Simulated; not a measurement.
Neutral roentgenium, configuration [Rn] 5f12 6d10 7s1 7p2 (a chosen configuration; the ground configuration is not known). All-electron calculation, scalar-relativistic Kohn-Sham, PBE, spin-polarised, spherical densities, finite nucleus; open shells are filled with parallel spins first (spin-orbit coupling, left out, can overturn this in heavy ions); Fermi nuclear charge, rms radius 6.05 fm (estimated from 0.836 A^(1/3) + 0.57 fm). Program: a radial shooting solver on a logarithmic mesh with Libxc functionals.

Unscreened Slater integrals over Kohn-Sham orbitals (hartree). They are taken over the spin-up orbitals.

F0(7p,7p): 0.24539
F2(7p,7p): 0.13068
F0(7p,7s): 0.28968
G1(7p,7s): 0.13748
F0(7p,6d): 0.30572
F2(7p,6d): 0.097451
G1(7p,6d): 0.045704
G3(7p,6d): 0.035188
F0(7p,6p): 0.31511
F2(7p,6p): 0.065171
G0(7p,6p): 0.0091592
G2(7p,6p): 0.012698
F0(7s,7s): 0.38644
F0(7s,6d): 0.43921
G2(7s,6d): 0.14737
F0(7s,6p): 0.47058
G1(7s,6p): 0.051892
F0(6d,6d): 0.54899
F2(6d,6d): 0.29094
F4(6d,6d): 0.19499
F0(6d,6p): 0.63011
F2(6d,6p): 0.30987
G1(6d,6p): 0.34832
G3(6d,6p): 0.21983
F0(6p,6p): 0.77465
F2(6p,6p): 0.42448

Derived for the open shells (J is the average intra-shell exchange parameter used in DFT+U). 7p: J = F2/5 = 0.02614 hartree.

Time and hardware: the run behind this took 0.8 s (wall time) on one thread of Intel Xeon Platinum 8259CL. The host was shared with other jobs.
